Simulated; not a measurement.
Calculated with an electronic-structure code (gas phase, PBE0-D4/def2-TZVP geometries, no zero-point term in ΔE). CCSD(T)/CBS adds triple-zeta CCSD(T) − MP2 to the extrapolated MP2 energy (def2 sets, frozen cores). DFT in def2-TZVPP. B3LYP here is the variant with VWN-RPA as its local correlation; programs differ in this. HSE06 is defined as in plane-wave codes. For Se, Ti outer-core shells are correlated without core-valence functions, which leaves a few kJ/mol of doubt a bond. Scalar relativity is left out up to krypton. One conformer a species, not always the lowest.

`[F][Ti]([Cl])([Cl])[SeH]` + `C=C(F)Cl` → `C=C(Cl)[SeH]` + `[F][Ti]([F])([Cl])[Cl]`  (formal exchange of groups at the Se–Ti bond)

CCSD(T)/CBS gives -21.2 kcal/mol.

**Question.** Another level gave -21.3 kcal/mol. Which?
A. LDA (SPW92)/def2-TZVPP
B. CAM-B3LYP/def2-TZVPP
C. B3LYP/def2-TZVPP
D. HSE06-D4/def2-TZVPP

**Answer.** C. B3LYP -21.3, CAM-B3LYP -22.6, LDA (SPW92) -18.6, HSE06-D4 -20.2 kcal/mol.

**Question.** What do rigid-rotor, harmonic-oscillator terms from PBE0-D4/def2-TZVP frequencies (298.15 K, 1 bar) make of the CCSD(T)/CBS value? (An estimate is asked.)

**Answer.** Computed: ΔZPE = +0.2 kcal/mol, ΔH = -21.3 kcal/mol, ΔS = -11 J/(mol·K), ΔG = -20.5 kcal/mol.

Largest T1 diagnostic among the species: 0.024, so the coupled-cluster value is less sure than usual.

At CCSD(T), def2-SVP lies +0.8 kcal/mol from the extrapolated value and def2-TZVPP −0.6 kcal/mol. In def2-TZVPP, CCSD(T) changes the Hartree–Fock value by +1.5 kcal/mol (the triples alone add +1.6 kcal/mol) and MP2 changes it by +2.3 kcal/mol.

CCSD(T)/CBS has its own doubt, a few kJ/mol and more with outer-core shells, so smaller differences from it don't rank the levels.

Wall-clock times of runs on species here (5 to 7 atoms): PBE0-D4/def2-TZVPP single point (4 runs), 2.5 to 4.4 s each; CCSD(T)/def2-SVP single point (4 runs), 2.8 to 11 s each; PBE0-D4/def2-TZVP relaxation (4 runs), 20 to 38 s each; PBE0-D4/def2-TZVP vibrational analysis (4 runs), 73 s to 2.5 min each; CCSD(T)/def2-TZVPP single point (4 runs), 21 s to 4.5 min each. They ran on 2 to 4 threads of various AMD EPYC and Arm Neoverse processors (where recorded). Some hosts were shared, so the times are rough. The program was a development build.
